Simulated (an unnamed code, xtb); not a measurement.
C6H6FN: which of two isomers lies lower

We compare I, `N#C[C@@H]1C=C[C@@H](F)C1`, a singlet, with II, `FCc1cccnc1`, a singlet. Both are isolated molecules in the gas phase, relaxed with PBE-D3(BJ)/def2-SVP; the shapes shown needn't be the lowest conformers.

I (Å):

```xyz
14

C     1.7131    0.8324    0.9000
C     0.4704    1.0051    0.1332
C    -0.7460    0.6172    0.9686
C    -1.2848   -0.5401    0.5474
C    -0.5240   -1.1229   -0.6162
C     0.3728    0.0383   -1.0842
F    -1.3683   -1.5444   -1.6420
N     2.6996    0.6884    1.5154
H     0.4338    2.0717   -0.1809
H    -1.0739    1.2134    1.8323
H    -2.1466   -1.0528    0.9992
H     0.0623   -2.0175   -0.2992
H     1.3585   -0.2789   -1.4707
H    -0.1777    0.5461   -1.9007
```

II (Å):

```yaml
atoms:
  - { symbol: C, position_ang: [-1.7177, 1.2268, 0.0735] }
  - { symbol: C, position_ang: [-0.4924, 0.3608, -0.0862] }
  - { symbol: C, position_ang: [0.2543, -0.0615, 1.0246] }
  - { symbol: C, position_ang: [1.3835, -0.8647, 0.8124] }
  - { symbol: C, position_ang: [1.7225, -1.2147, -0.5038] }
  - { symbol: C, position_ang: [-0.0588, -0.0518, -1.3631] }
  - { symbol: F, position_ang: [-1.9688, 1.5123, 1.4039] }
  - { symbol: N, position_ang: [1.0180, -0.8186, -1.5772] }
  - { symbol: H, position_ang: [-1.5868, 2.1867, -0.4773] }
  - { symbol: H, position_ang: [-2.6106, 0.7156, -0.3548] }
  - { symbol: H, position_ang: [-0.0577, 0.2431, 2.0340] }
  - { symbol: H, position_ang: [1.9945, -1.2160, 1.6576] }
  - { symbol: H, position_ang: [2.6067, -1.8464, -0.7029] }
  - { symbol: H, position_ang: [-0.6219, 0.2610, -2.2635] }
```

Quicker runs give these differences E(II) − E(I): GFN2-xTB −1.093 eV; HF/STO-3G +0.012 eV (at GFN2-xTB geometries); r2SCAN-D4/def2-SVP −1.024 eV (at GFN2-xTB geometries).

Estimate which is lower in electronic energy at CCSD(T)/def2-SVP + ΔMP2/def2-TZVPP, and by roughly how much.

The CCSD(T)/def2-SVP + ΔMP2/def2-TZVPP calculation puts structure II lower, by 0.499 eV.

The same difference at several levels:

```tsv
level	geometry	E(II) − E(I) (eV)	departure from the last row (eV)	job, with rough time for the two
GFN2-xTB	GFN2-xTB	−1.093	−0.594	optimisation
HF/STO-3G	GFN2-xTB	+0.012	+0.511	single point, 0.4 s
r2SCAN-D4/def2-SVP	GFN2-xTB	−1.024	−0.525	single point, 3.8 s
PBE-D3(BJ)/def2-SVP	PBE-D3(BJ)/def2-SVP	−0.986	−0.487	optimisation, 22 s
HF/def2-SVP	PBE-D3(BJ)/def2-SVP	−0.632	−0.133	part of the CCSD(T) run
MP2/def2-SVP	PBE-D3(BJ)/def2-SVP	−0.554	−0.055	part of the CCSD(T) run
CCSD(T)/def2-SVP	PBE-D3(BJ)/def2-SVP	−0.489	+0.010	single point
CCSD(T)/def2-SVP + ΔMP2/def2-TZVPP	PBE-D3(BJ)/def2-SVP	−0.499		single point, 81 s
```

As drawn, II has 4 C∷C, 2 C∷N in place of 1 C≡N, 4 C–C, 1 C=C (∷ is an aromatic bond). Structure I has a 5-membered ring, II a 6-membered ring (with an aromatic ring).

HF/STO-3G finds them nearly level. The largest departure from CCSD(T)/def2-SVP + ΔMP2/def2-TZVPP is that of GFN2-xTB, 0.594 eV. The last row adds to CCSD(T) the change of the MP2 difference between the two basis sets, here −0.010 eV.

With thermal terms from frequencies at re-optimised GFN2-xTB minima (ideal gas, soft modes damped towards free rotors, one conformer each, 298.15 K, 1 atm): the zero-point term adds +0.004 eV; ΔH is −0.503 and ΔG −0.484 eV.

The correlated steps freeze 8 core orbitals. Mirror images aren't counted in ΔG. Programs: unnamed code, xtb 6.7.1; the last row on 4 threads of Arm Neoverse V1 on a shared host.

Wall-clock times with 14 atoms in the input: unnamed code (10 runs), 0.2 to 31 s each. They ran on 4 threads of Arm Neoverse V1. The times give a sense of scale. The machines were shared with other jobs. The unnamed code was a development build.
